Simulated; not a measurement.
Bond length: PBE against PBE0 for 12 species with O–Si bonds (Å; each level at its own relaxed geometries; where no basis is named, def2-TZVP; DFT functionals carry a dispersion term only where D3 is named).

| species | quantity | PBE |
|---|---|---|
| Cl2H4OSi2 (SMILES Cl[SiH2]O[SiH2]Cl), singlet | mean O–Si bond | 1.645 |
| C2H6OSi2 (SMILES C1=C[SiH2][SiH2]O1), singlet | mean O–Si bond | 1.718 |
| Cl2H4O2Si2 (SMILES O[SiH](O)[SiH](Cl)Cl), singlet | mean O–Si bond | 1.660 |
| [C3H11OSi]+ (SMILES C[Si](C)(C)[OH2+]), singlet | mean O–Si bond | 1.916 |
| H6O2Si2 (SMILES O[SiH2][SiH2]O), singlet | mean O–Si bond | 1.672 |
| FH5OSi2 (SMILES O[SiH2][SiH2]F), singlet | mean O–Si bond | 1.671 |
| C2H8OSi, C[SiH](C)O (Cs), singlet | mean O–Si bond | 1.675 |
| C2H10OSi2 (SMILES C[SiH2][Si@@H](C)O), singlet | mean O–Si bond | 1.681 |
| H8O2Si3 (SMILES O[SiH2][SiH2][SiH2]O), singlet | mean O–Si bond | 1.679 |
| H8O3Si3 (SMILES O[SiH](O)[SiH2]O[SiH3]), singlet | mean O–Si bond | 1.663 |
| H4O2Si3, bonds 4 H–Si, 4 O–Si, 1 Si–Si (C2v), singlet | mean O–Si bond | 1.689 |
| Si(CH3)(OH)3, singlet | mean O–Si bond | 1.660 |

**Question.** In which direction, and by how much, should these PBE values differ from PBE0?

**Answer.** Over these rows PBE lies above PBE0 in 12 and below it in 0. Mean signed difference +0.021 Å (median +0.019), mean absolute 0.021 Å. Range: +0.018 (Cl2H4OSi2 (SMILES Cl[SiH2]O[SiH2]Cl), singlet) to +0.034 ([C3H11OSi]+ (SMILES C[Si](C)(C)[OH2+]), singlet); nearest: Cl2H4OSi2 (SMILES Cl[SiH2]O[SiH2]Cl), singlet; Si(CH3)(OH)3, singlet.

| species | quantity | PBE | PBE0 | PBE − PBE0 |
|---|---|---|---|---|
| Cl2H4OSi2 (SMILES Cl[SiH2]O[SiH2]Cl), singlet | mean O–Si bond | 1.645 | 1.627 | +0.018 |
| Si(CH3)(OH)3, singlet | mean O–Si bond | 1.660 | 1.642 | +0.018 |
| Cl2H4O2Si2 (SMILES O[SiH](O)[SiH](Cl)Cl), singlet | mean O–Si bond | 1.660 | 1.641 | +0.019 |
| H6O2Si2 (SMILES O[SiH2][SiH2]O), singlet | mean O–Si bond | 1.672 | 1.653 | +0.019 |
| FH5OSi2 (SMILES O[SiH2][SiH2]F), singlet | mean O–Si bond | 1.671 | 1.652 | +0.019 |
| C2H8OSi, C[SiH](C)O (Cs), singlet | mean O–Si bond | 1.675 | 1.656 | +0.019 |
| H8O2Si3 (SMILES O[SiH2][SiH2][SiH2]O), singlet | mean O–Si bond | 1.679 | 1.660 | +0.019 |
| H8O3Si3 (SMILES O[SiH](O)[SiH2]O[SiH3]), singlet | mean O–Si bond | 1.663 | 1.644 | +0.019 |
| C2H10OSi2 (SMILES C[SiH2][Si@@H](C)O), singlet | mean O–Si bond | 1.681 | 1.662 | +0.020 |
| H4O2Si3, bonds 4 H–Si, 4 O–Si, 1 Si–Si (C2v), singlet | mean O–Si bond | 1.689 | 1.669 | +0.020 |
| C2H6OSi2 (SMILES C1=C[SiH2][SiH2]O1), singlet | mean O–Si bond | 1.718 | 1.695 | +0.023 |
| [C3H11OSi]+ (SMILES C[Si](C)(C)[OH2+]), singlet | mean O–Si bond | 1.916 | 1.881 | +0.034 |

PBE0 is itself an approximate functional, so these are differences between two approximations. How the rows were picked: each rests on the lowest structure that PBE0 found for a species, here main-group singlets alone whose bonds of this kind lie within 0.06 Å of each other, and only if it has the bonds drawn (isomer and cluster sets apart). 75 such values of this class stand on points that pass the checks (modes over 15 cm⁻¹, clear bonding, no singlet with degenerate open orbitals and, where defined, T1 under 0.022 for singlets or 0.03 for open shells and <S²> within 0.1 of the pure value); species with a large T1 in CCSD(T) are not taken. For 69 of them PBE reaches like points (same bonds, angles within 12°, torsions within 30°, angle sums at three-coordinate atoms within 8°) that pass too; the other 6 are left out, so the spread may be understated. These 12, one a species, are a random draw from those not tabulated elsewhere. Differences are taken before rounding.
